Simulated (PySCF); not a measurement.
How methods differ on the ionisation energy of Es⁵³⁺

Es⁵³⁺ [Kr] 4d10 (1S) → Es⁵⁴⁺ [Kr] 4d9 (2D), as a difference of total energies. Calculation: PySCF 2.14, in an uncontracted even-tempered set (18 s from 7.4 bohr⁻², ratio 2.5; 14 p from 9.7 bohr⁻², ratio 2.5; 8 d from 9.7 bohr⁻², ratio 2.5; 4 f from 47 bohr⁻², ratio 2.7; 3 g from 71 bohr⁻², ratio 2.7); scalar relativity by spin-free X2C-1e. Correlated levels: outer shells: [Ar] 3d10 frozen; virtual orbitals above 40 to 60 times the deepest correlated orbital energy dropped. The calculations carry no spin-orbit coupling.

```tsv
method	ionisation energy (eV)
UHF	3327.4
B2PLYP	3327.5
M06	3328.9
MP2 (outer shells)	3327.9
SCS-MP2 (outer shells)	3327.8
```

Breit and QED terms and the two-electron picture change are absent.

The reference lies between the lowest fine-structure levels, while these numbers refer to the centres of the terms.

For comparison: 3294 ± 5 eV (theoretical estimate listed by NIST; NIST Atomic Spectra Database, ionization energies).
